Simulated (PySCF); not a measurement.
**Spinor energies of Am⁷³⁺ (americium, charge +73)**

Start: [Ar] 3d4; 3d3/2 filled at m_j = -3/2, -1/2, +1/2, +3/2. Calculated with PySCF 2.14 in an uncontracted even-tempered set (15 s from 28 bohr⁻², ratio 2.8; 13 p from 36 bohr⁻², ratio 2.8; 8 d from 36 bohr⁻², ratio 2.8; 3 f from 120 bohr⁻², ratio 3): generalised Hartree-Fock with the X2C-1e Hamiltonian and a Gaussian nucleus; one run each with spin-orbit coupling (SO) switched off, then screened by Boettger's factors.

```csv
spinor shell,electrons,"ε, spin-free (eV)","ε, screened SO (eV)",weight of nominal j (screened SO),"rms radius, screened SO (bohr)"
1s1/2,2,-131678.6,-131567.7,1.000,0.0145
2s1/2,2,-29708.2,-29665.4,1.000,0.0586
2p1/2,2,-25496.5,-28872.7,1.000,0.0489
2p3/2,4,-25496.5,-24301.0,1.000,0.0586
3s1/2,2,-11321.4,-11307.5,1.000,0.146
3p1/2,2,-10109.5,-11002.2,1.000,0.137
3p3/2,4,-10109.5,-9781.6,1.000,0.155
3d3/2,4,-9266.2,-9388.0,1.000,0.131
```

```tsv
quantity	spin-free	screened SO
E (hartree)	-24341.33438	-24462.56071
M_J	0	0
⟨J²⟩	4.000	0.000
⟨L²⟩	6.000	2.588
⟨S²⟩	6.000	2.588
```

Breit and QED terms are absent; they matter most for the inner s and p1/2 levels.

Densities and radii are taken from the X2C orbitals without a picture-change correction, which distorts them close to the nucleus.

Without spin-orbit coupling the j labels of p, d and f shells carry no meaning; the spin-free column gives the mean over the occupied spinors of each nl shell, and its ⟨J²⟩ belongs to a mixture of degenerate components.

Of two timed runs behind this, the shorter needed 4.9 s of wall time and the longer 10 s, on one thread of AMD EPYC 7B13. The hosts were shared with other jobs, which can slow a run. Work shared with other runs, such as the integrals, isn't counted.
